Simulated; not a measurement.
PBE against PBE0 for Si(Me)3(Vi). Each level is taken at its own relaxed geometries (where no basis is named, def2-SVP; DFT functionals carry a dispersion term only where D3 is named).

The structure compared is the lowest at PBE0 among those that both levels reach and that pass the checks made (modes over 15 cm⁻¹, clear bonding, no singlet with degenerate open orbitals and, where defined, T1 under 0.022 for singlets or 0.03 for open shells and <S²> within 0.1 of the pure value). Its geometry at PBE0:

```xyz
18

C      2.0379    -0.5125     1.5096
C      1.6171    -0.0226     0.3373
Si    -0.1775     0.0825    -0.2165
C     -0.6070     1.8873    -0.5559
C     -1.3016    -0.6069     1.1280
C     -0.3854    -0.9112    -1.8058
H      3.0991    -0.5504     1.7829
H      1.3396    -0.9027     2.2594
H      2.3873     0.3478    -0.3557
H     -1.6454     1.9866    -0.9114
H      0.0533     2.3144    -1.3275
H     -0.4993     2.4986     0.3539
H     -1.2008    -0.0406     2.0674
H     -2.3564    -0.5491     0.8151
H     -1.0743    -1.6635     1.3410
H      0.2800    -0.5351    -2.5993
H     -0.1465    -1.9741    -1.6433
H     -1.4203    -0.8485    -2.1792
```
Charge 0, spin multiplicity 1.

```
quantity                                                PBE  r2SCAN   PBE0  PBE − PBE0
----------------------------------------------------  -----  ------  -----  ----------
triplet above singlet (kcal/mol)                       59.7    53.2   57.1        +2.6
mean C–C bond of the singlet (Å)                      1.349   1.343  1.338      +0.010
mean C–H bond of the singlet (Å)                      1.109   1.102  1.101      +0.008
mean C–Si bond of the singlet (Å)                     1.895   1.883  1.884      +0.011
highest mode of the singlet (cm⁻¹)                     3131    3198   3227         -96
harmonic zero-point energy of the singlet (kcal/mol)  93.18   95.50  96.14       -2.96
```

Energy differences are electronic, without zero-point terms. Open shells are unrestricted. Singlets are unrestricted at PBE, r2SCAN, PBE0. Only some starts were tried; other isomers or loose complexes may lie lower. Multiplicity 5 is left out (unconverged or unlike at the two levels, or too high above the lowest end found). Modes are matched by rank, not by symmetry. The multiplicity alone is fixed; the levels may sit in different spatial states. 

PBE0 is itself an approximate functional, so these are differences between two approximations. Differences are taken before rounding.
Like structures have the same bonds, angles within 12° and torsions within 30°; open shells and d-metal species must also agree within 0.045 Å and 12 % in the top mode, and such a diatomic may not be both longer by over 0.015 Å and stiffer by over 3 % at one level, to screen out the grossest mismatches of electronic state.
Bonds are judged by distance (1.2 times the sum of covalent radii, 1.32 for bridging hydrogen, 1.5 where pieces are held stiffly; atoms across a flat four-ring of two O, N, S or halogen bridges, and doubly bridged s-block atoms, are not joined).
